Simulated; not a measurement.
Relaxation of CH8NSi2 (charge +1) (drawn as NC[SiH2][SiH2+]). Method: PBE-D3(BJ)/def2-TZVP, restricted.

Input:
```yaml
crystal:
  periodic: [false, false, false]
  atoms:
    - { symbol: Si, position_ang: [0.4507, -0.0016, 0.8783] }
    - { symbol: C, position_ang: [-0.8036, -0.1175, -0.5047] }
    - { symbol: N, position_ang: [-2.1525, -0.127, 0.0471] }
    - { symbol: Si, position_ang: [2.5086, -0.0056, 0.0116] }
    - { symbol: H, position_ang: [0.2381, 1.2442, 1.63] }
    - { symbol: H, position_ang: [0.2954, -1.1534, 1.7789] }
    - { symbol: H, position_ang: [-0.6226, -1.0594, -1.0649] }
    - { symbol: H, position_ang: [-0.6744, 0.7453, -1.1939] }
    - { symbol: H, position_ang: [-2.8173, -0.2844, -0.7445] }
    - { symbol: H, position_ang: [-2.3586, 0.8281, 0.4211] }
    - { symbol: H, position_ang: [2.998, -1.2721, -0.5528] }
    - { symbol: H, position_ang: [2.9382, 1.2034, -0.7063] }
basis:
  gaussian: { orbitals: def2-TZVP }
hamiltonian:
  xc: pbe
  dispersion: d3bj
total_charge: 1
magnetization:
  spin_polarized: false
relax:
  f_tol: 0.004
  max_steps: 150
  escape_saddle: false
```

Output:

```
[...]
the calculation of the forces begins
reference -18393.77365648 eV, -675.9587141281 hartree; 24, 24 occupied and 160, 160 virtual orbitals, 1191 factors
relax step   7: F+E_penalty+E_count = -18394.03992715 eV  Δ(F+E_penalty+E_count) = +7.790e-2 eV  max|allowed force component| = 6.104e-1 eV/Å  Δτ_max = 0.1998 Å  (31 SCF iters, rejected (line search))
these checks for a lower state are left out or cut short: starts, cluster_reference, orbital_swaps, neighbouring_geometries, increment
integrals: 0.10 GiB planned
1191 factors; their error is unknown
mean field: 0.71 GiB planned
mean field -18393.87992773 eV, -675.9626195246 hartree, gradient 2.0e-5 eV, S^2 0.000000; 0 other end points of the search recorded, 0 dependent functions left out
the calculation of the forces begins
reference -18393.87997708 eV, -675.9626213381 hartree; 24, 24 occupied and 160, 160 virtual orbitals, 1191 factors
relax step   8: F+E_penalty+E_count = -18394.14575847 eV  Δ(F+E_penalty+E_count) = -2.793e-2 eV  max|allowed force component| = 4.700e-1 eV/Å  Δτ_max = 0.0999 Å  (31 SCF iters, accepted)
these checks for a lower state are left out or cut short: starts, cluster_reference, orbital_swaps, neighbouring_geometries, increment
integrals: 0.10 GiB planned
1191 factors; their error is unknown
mean field: 0.70 GiB planned
mean field -18393.89888825 eV, -675.9633163106 hartree, gradient 1.5e-5 eV, S^2 0.000000; 0 other end points of the search recorded, 0 dependent functions left out
the calculation of the forces begins
reference -18393.89893746 eV, -675.9633181193 hartree; 24, 24 occupied and 160, 160 virtual orbitals, 1191 factors
relax step   9: F+E_penalty+E_count = -18394.16441261 eV  Δ(F+E_penalty+E_count) = -1.865e-2 eV  max|allowed force component| = 1.051e-1 eV/Å  Δτ_max = 0.1000 Å  (31 SCF iters, accepted)
these checks for a lower state are left out or cut short: starts, cluster_reference, orbital_swaps, neighbouring_geometries, increment
integrals: 0.10 GiB planned
1191 factors; their error is unknown
mean field: 0.70 GiB planned
mean field -18393.90015374 eV, -675.9633628168 hartree, gradient 6.2e-6 eV, S^2 0.000000; 0 other end points of the search recorded, 0 dependent functions left out
the calculation of the forces begins
reference -18393.90020306 eV, -675.9633646290 hartree; 24, 24 occupied and 160, 160 virtual orbitals, 1191 factors
relax step  10: F+E_penalty+E_count = -18394.16595079 eV  Δ(F+E_penalty+E_count) = -1.538e-3 eV  max|allowed force component| = 5.587e-2 eV/Å  Δτ_max = 0.0684 Å  (33 SCF iters, accepted)
these checks for a lower state are left out or cut short: starts, cluster_reference, orbital_swaps, neighbouring_geometries, increment
integrals: 0.10 GiB planned
1191 factors; their error is unknown
mean field: 0.70 GiB planned
mean field evaluation 96: about -18393.9026 eV, gradient 4.6e-3 eV
mean field -18393.90256987 eV, -675.9634516079 hartree, gradient 6.5e-6 eV, S^2 0.000000; 0 other end points of the search recorded, 0 dependent functions left out
the calculation of the forces begins
reference -18393.90261920 eV, -675.9634534206 hartree; 24, 24 occupied and 160, 160 virtual orbitals, 1191 factors
relax step  11: F+E_penalty+E_count = -18394.16833345 eV  Δ(F+E_penalty+E_count) = -2.383e-3 eV  max|allowed force component| = 4.829e-2 eV/Å  Δτ_max = 0.0487 Å  (33 SCF iters, accepted)
these checks for a lower state are left out or cut short: starts, cluster_reference, orbital_swaps, neighbouring_geometries, increment
integrals: 0.10 GiB planned
1191 factors; their error is unknown
mean field: 0.70 GiB planned
mean field -18393.90320640 eV, -675.9634749998 hartree, gradient 6.6e-6 eV, S^2 0.000000; 0 other end points of the search recorded, 0 dependent functions left out
the calculation of the forces begins
reference -18393.90325583 eV, -675.9634768163 hartree; 24, 24 occupied and 160, 160 virtual orbitals, 1191 factors
relax step  12: F+E_penalty+E_count = -18394.16881243 eV  Δ(F+E_penalty+E_count) = -4.790e-4 eV  max|allowed force component| = 2.222e-2 eV/Å  Δτ_max = 0.0204 Å  (34 SCF iters, accepted)
these checks for a lower state are left out or cut short: starts, cluster_reference, orbital_swaps, neighbouring_geometries, increment
integrals: 0.10 GiB planned
1191 factors; their error is unknown
mean field: 0.71 GiB planned
mean field -18393.90334789 eV, -675.9634801994 hartree, gradient 6.6e-6 eV, S^2 0.000000; 0 other end points of the search recorded, 0 dependent functions left out
the calculation of the forces begins
reference -18393.90339732 eV, -675.9634820159 hartree; 24, 24 occupied and 160, 160 virtual orbitals, 1191 factors
relax step  13: F+E_penalty+E_count = -18394.16898302 eV  Δ(F+E_penalty+E_count) = -1.706e-4 eV  max|allowed force component| = 5.250e-3 eV/Å  Δτ_max = 0.0124 Å  (34 SCF iters, accepted)
these checks for a lower state are left out or cut short: starts, cluster_reference, orbital_swaps, neighbouring_geometries, increment
integrals: 0.10 GiB planned
1191 factors; their error is unknown
mean field: 0.71 GiB planned
mean field -18393.90346653 eV, -675.9634845595 hartree, gradient 6.6e-6 eV, S^2 0.000000; 0 other end points of the search recorded, 0 dependent functions left out
the calculation of the forces begins
reference -18393.90351600 eV, -675.9634863775 hartree; 24, 24 occupied and 160, 160 virtual orbitals, 1191 factors
relax step  14: F+E_penalty+E_count = -18394.16906663 eV  Δ(F+E_penalty+E_count) = -8.361e-5 eV  max|allowed force component| = 6.175e-3 eV/Å  Δτ_max = 0.0148 Å  (34 SCF iters, accepted)
these checks for a lower state are left out or cut short: starts, cluster_reference, orbital_swaps, neighbouring_geometries, increment
integrals: 0.10 GiB planned
1191 factors; their error is unknown
mean field: 0.71 GiB planned
mean field -18393.90350196 eV, -675.9634858614 hartree, gradient 6.6e-6 eV, S^2 0.000000; 0 other end points of the search recorded, 0 dependent functions left out
the calculation of the forces begins
reference -18393.90355145 eV, -675.9634876802 hartree; 24, 24 occupied and 160, 160 virtual orbitals, 1191 factors
relax step  15: F+E_penalty+E_count = -18394.16908835 eV  Δ(F+E_penalty+E_count) = -2.173e-5 eV  max|allowed force component| = 7.455e-3 eV/Å  Δτ_max = 0.0093 Å  (34 SCF iters, accepted)
these checks for a lower state are left out or cut short: starts, cluster_reference, orbital_swaps, neighbouring_geometries, increment
integrals: 0.10 GiB planned
1191 factors; their error is unknown
mean field: 0.70 GiB planned
mean field evaluation 128: about -18393.9323 eV, gradient 1.8e-4 eV
mean field -18393.90349337 eV, -675.9634855457 hartree, gradient 6.6e-6 eV, S^2 0.000000; 0 other end points of the search recorded, 0 dependent functions left out
the calculation of the forces begins
reference -18393.90354286 eV, -675.9634873646 hartree; 24, 24 occupied and 160, 160 virtual orbitals, 1191 factors
relax step  16: F+E_penalty+E_count = -18394.16909261 eV  Δ(F+E_penalty+E_count) = -4.255e-6 eV  max|allowed force component| = 3.421e-3 eV/Å  Δτ_max = 0.0028 Å  (35 SCF iters, accepted)
integrals: 0.10 GiB planned
1191 factors; their error is unknown
mean field: 0.70 GiB planned
mean field evaluation 160: about -18392.2562 eV, gradient 4.1e0 eV
mean field -18393.90349337 eV, -675.9634855457 hartree, gradient 7.8e-5 eV, S^2 0.000000; 2 other end points of the search recorded, 0 dependent functions left out
the calculation of the forces begins
reference -18393.90354286 eV, -675.9634873646 hartree; 24, 24 occupied and 160, 160 virtual orbitals, 1191 factors
Total energy: -18394.16914210 eV, -675.9732479566 hartree
Atom 0 at     0.401661    -0.009209     0.817692 Å, force     0.001903    -0.001691     0.001086 eV/Å
Atom 1 at    -0.909887     0.022397    -0.734861 Å, force    -0.002830     0.003371    -0.003421 eV/Å
Atom 2 at    -2.182978     0.053760    -0.149896 Å, force    -0.000391    -0.000846     0.003206 eV/Å
Atom 3 at     2.561846    -0.063601     0.041454 Å, force     0.001090     0.001275     0.000110 eV/Å
Atom 4 at     0.180305     1.245286     1.587026 Å, force     0.000523    -0.000009    -0.000250 eV/Å
Atom 5 at     0.118516    -1.250592     1.588104 Å, force     0.000493     0.000544    -0.000195 eV/Å
Atom 6 at    -0.748256    -0.884500    -1.326789 Å, force     0.000126     0.000578     0.000216 eV/Å
Atom 7 at    -0.703841     0.920095    -1.327220 Å, force    -0.001093    -0.003191     0.001883 eV/Å
Atom 8 at    -2.578165    -0.794979     0.246220 Å, force     0.001430     0.002666    -0.001799 eV/Å
Atom 9 at    -2.536029     0.920796     0.246359 Å, force     0.001504    -0.001947    -0.002002 eV/Å
Atom 10 at     3.167344    -1.317522    -0.493686 Å, force    -0.001226     0.000761     0.000525 eV/Å
Atom 11 at     3.229486     1.158070    -0.494502 Å, force    -0.001529    -0.001512     0.000639 eV/Å
Dipole moment:     0.008470    -0.000359    -0.059931 e Å
```

Vibrations at the relaxed geometry, end of the output:

```
Atom 4 at     0.180305     1.245286     1.587026 Å, force     0.000580    -0.000017    -0.000178 eV/Å
Atom 5 at     0.118516    -1.250592     1.588104 Å, force     0.000434     0.000566    -0.000207 eV/Å
Atom 6 at    -0.748256    -0.884500    -1.326788 Å, force     0.000167     0.000542     0.000286 eV/Å
Atom 7 at    -0.703841     0.920095    -1.327220 Å, force    -0.001048    -0.003213     0.001946 eV/Å
Atom 8 at    -2.578165    -0.794979     0.246220 Å, force     0.001470     0.002655    -0.001763 eV/Å
Atom 9 at    -2.536029     0.920796     0.246359 Å, force     0.001520    -0.001973    -0.001958 eV/Å
Atom 10 at     3.167344    -1.317522    -0.493686 Å, force    -0.001233     0.000764     0.000521 eV/Å
Atom 11 at     3.229486     1.158070    -0.494502 Å, force    -0.001527    -0.001534     0.000626 eV/Å
Dipole moment:     0.008471    -0.000361    -0.059932 e Å
Vibrations: 81.57 101.03 185.04 206.61 334.73 398.94 404.09 423.66 490.27 505.80 572.85 630.50 690.21 778.09 867.91 916.27 1023.03 1114.91 1183.55 1308.61 1418.73 1606.28 2177.70 2193.44 2213.39 2223.96 3034.31 3109.19 3474.62 3584.56 cm⁻¹, zero-point energy 2.309443 eV
```

Outcome: the intended bonds are there; minimum. Another start of this set ends 2.25 eV lower at this level (C[SiH2][SiH]=[NH2+]; C1). Bonds are judged by distance (1.2 times the sum of covalent radii, 1.32 for bridging hydrogen, 1.5 where pieces are held stiffly; atoms across a flat four-ring of two O, N, S or halogen bridges, and doubly bridged s-block atoms, are not joined).
